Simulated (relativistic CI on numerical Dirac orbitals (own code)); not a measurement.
# Slater and spin-orbit integrals, Fr LXXII

Computed by Dirac-Coulomb-Breit CI, separate exchange-only KLI orbitals for each configuration, QED by a radiative potential, unscaled Slater integrals (own radial code, finite nucleus).

Slater integrals F^k, G^k are unscaled and averaged over j, outside the closed core [Ne]; ζ comes from projecting the Hamiltonian with its Breit term on Σ l·s of the shell.

- 3s2 3p4: F^2(3p,3p) = 648150, ζ(3p) = 4.1836e+06 cm⁻¹; <r>(3p) = 0.1489, <r^2>(3p) = 0.02582 (bohr units).
- 3s2 3p3 3d: F^2(3p,3p) = 647870, ζ(3p) = 4.1819e+06, F^2(3p,3d) = 657420, G^1(3p,3d) = 682550, G^3(3p,3d) = 460200, ζ(3d) = 544630 cm⁻¹; <r>(3p) = 0.149, <r^2>(3p) = 0.02584, <r>(3d) = 0.1334, <r^2>(3d) = 0.02053 (bohr units).
- 3s 3p5: G^1(3s,3p) = 833450, ζ(3p) = 4.1838e+06 cm⁻¹; <r>(3s) = 0.1496, <r^2>(3s) = 0.02568, <r>(3p) = 0.149, <r^2>(3p) = 0.02583 (bohr units).

Averages of the first 10 configurations, taken without configuration mixing, which lowers the lowest level and can move excited configurations by several eV; other configurations of the list can lie among them:

```tsv
Configuration	Parity	States	Average energy above the lowest level (eV)
3s2 3p4	even	15	529.0
3s2 3p3 3d	odd	200	1188.5
3s 3p5	odd	12	1311.1
3p6	even	1	2122.1
3s 3p4 3d	even	300	1958.0
3s 3p3 3d2	odd	1800	2615.9
3p5 3d	odd	60	2756.4
3s2 3p2 3d 4p	odd	900	5347.3
3s2 3p3 4s	odd	40	4380.2
3s 3p3 3d 4s	odd	800	5798.0
```

Time and hardware: the run behind this took 1.9 s (wall time) on one thread of Arm Neoverse V2. The host was shared, so the time is rough.
